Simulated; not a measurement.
The dubnium ion Db4+, configuration [Hg] 5f14 6p4 6d3 (not the ground configuration).

Calculated with a radial shooting solver on a logarithmic mesh with Libxc functionals: non-relativistic Kohn-Sham, BLYP, spin-polarised, spherical densities, point nucleus; open shells are filled with parallel spins first (spin-orbit coupling, left out, can overturn this in heavy ions); relativity is left out, which matters for an element this heavy.

Energy parts (eV):
total: -955845.08
kinetic: 955708.40
electron-nucleus: -2263602.46
Hartree: 366775.37
exchange-correlation: -14726.39

Orbitals (lengths in bohr, moments of r in powers of bohr; <r^-3> diverges for s and p1/2):
orbital,occ.,eigenvalue (eV),<r^2>,<r^-3>
1s up,1,-132239.3,0.0002765,-
1s down,1,-132239.2,0.0002765,-
2s up,1,-23591.76,0.004203,-
2s down,1,-23591.60,0.004203,-
2p up,3,-22929.09,0.003075,42520
2p down,3,-22928.91,0.003075,42520
3s up,1,-6237.589,0.02482,-
3s down,1,-6237.507,0.02482,-
3p up,3,-5903.431,0.02249,9904
3p down,3,-5903.335,0.02249,9903
3d up,5,-5278.502,0.01680,1829
3d down,5,-5278.376,0.01680,1829
4s up,1,-1714.785,0.1065,-
4s down,1,-1714.625,0.1065,-
4p up,3,-1553.180,0.1054,2728
4p down,3,-1553.007,0.1054,2728
4d up,5,-1249.793,0.1013,471.2
4d down,5,-1249.603,0.1013,471.2
4f up,7,-823.6364,0.08844,130.3
4f down,7,-823.4616,0.08842,130.3
5s up,1,-419.3076,0.4202,-
5s down,1,-418.9555,0.4200,-
5p up,3,-351.3334,0.4478,725.2
5p down,3,-350.9741,0.4474,725.0
5d up,5,-229.2875,0.5232,108.9
5d down,5,-228.8636,0.5216,109.0
6s up,1,-94.5110,1.998,-
6s down,1,-91.5143,1.982,-
5f up,7,-79.6578,0.8340,19.74
5f down,7,-78.7399,0.8162,20.05
6p up,3,-74.1210,2.397,121.9
6p down,1,-70.9318,2.399,124.1
6d up,3,-42.9846,3.878,12.31
6d down,0,-39.9759,4.081,11.79

The highest occupied level is 6d up at -42.985 eV. The electron density at the nucleus is 8.393e+05 e/bohr^3.

Cost: the calculation behind this needed 0.28 s (wall time) on one thread (processor not recorded).
